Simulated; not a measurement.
Two structures of CH4BrSiSn+

We compare I, a singlet given by its coordinates, with II, a singlet given by its coordinates. Both are isolated ions in the gas phase, relaxed with PBE0-D3(BJ)/def2-SVP.

I (Å):

```xyz
8

C    -1.1160    0.3401   -0.9210
Br    1.7279   -0.7217   -1.9576
Si    0.3109   -0.4800   -0.0674
Sn   -0.5126    0.5275   -3.0466
H     1.1169    0.3624    0.8460
H    -2.0470   -0.2520   -0.8613
H     0.1114   -1.8779    0.3795
H    -1.3382    1.3438   -0.5163
```

Close contacts (Å): C1–Si3 1.85, C1–Sn4 2.22, Br2–Si3 2.37, Br2–Sn4 2.79, C1–H6 1.10, C1–H8 1.10, Si3–H5 1.48, Si3–H7 1.48.

II (Å):

```xyz
8

C     1.4359   -1.0655   -0.7334
Br   -0.3207   -1.8236    2.1657
Si   -0.2868   -1.5084   -0.2037
Sn   -1.1148   -3.8979    0.5633
H     1.4504   -0.9974   -1.8343
H     2.1767   -1.8143   -0.4198
H     1.7166   -0.0816   -0.3260
H    -1.3185   -0.4572   -0.4185
```

Close contacts (Å): C1–Si3 1.86, Br2–Si3 2.39, Br2–Sn4 2.74, Si3–Sn4 2.64, C1–H5 1.10, C1–H6 1.10, C1–H7 1.10, Si3–H8 1.49.

Task: Which of the two would you expect CCSD(T)/def2-SVP + ΔMP2/def2-TZVPP electronic energies to favour?

Result: Not settled: CCSD(T)/def2-SVP + ΔMP2/def2-TZVPP gives E(II) − E(I) = +4.99 kJ/mol, but this leans on the basis-set step: CCSD(T) alone gives −0.52 kJ/mol.

How the difference moves with the method:

| level | geometry | E(II) − E(I) (kJ/mol) | departure from the last row (kJ/mol) | job, with rough time for the two |
| --- | --- | --- | --- | --- |
| PBE0-D3(BJ)/def2-SVP | PBE0-D3(BJ)/def2-SVP | −9.75 | −14.74 | optimisation, 39 s |
| HF/def2-SVP | PBE0-D3(BJ)/def2-SVP | +4.79 | −0.20 | part of the CCSD(T) run |
| MP2/def2-SVP | PBE0-D3(BJ)/def2-SVP | +5.16 | +0.17 | part of the CCSD(T) run |
| CCSD(T)/def2-SVP | PBE0-D3(BJ)/def2-SVP | −0.52 | −5.50 | single point |
| CCSD(T)/def2-SVP + ΔMP2/def2-TZVPP | PBE0-D3(BJ)/def2-SVP | +4.99 |  | single point, 58 s |

PBE0-D3(BJ)/def2-SVP puts the two in the other order. CCSD(T)/def2-SVP finds them nearly level. The largest departure from CCSD(T)/def2-SVP + ΔMP2/def2-TZVPP is that of PBE0-D3(BJ)/def2-SVP, 14.74 kJ/mol. Levels run at GFN2-xTB geometries aren't shown. The last row adds to CCSD(T) the change of the MP2 difference between the two basis sets, here +5.50 kJ/mol.

With harmonic frequencies from PBE0-D3(BJ)/def2-SVP (ideal gas, rigid rotor, one conformer each, 298.15 K, 1 atm): on the last row, ΔE + ΔZPE = +12.10 kJ/mol. A mode under 50 cm⁻¹ makes harmonic enthalpies and free energies unreliable, so none is given.

The correlated steps freeze 19 core orbitals; the filled d shell of Br and Sn is correlated, in a basis made for valence electrons. Atoms past krypton carry core potentials in the def2 sets and no spin–orbit term is included. Programs: an electronic-structure code; the last row on 2 threads of Arm Neoverse V1 on a shared host.
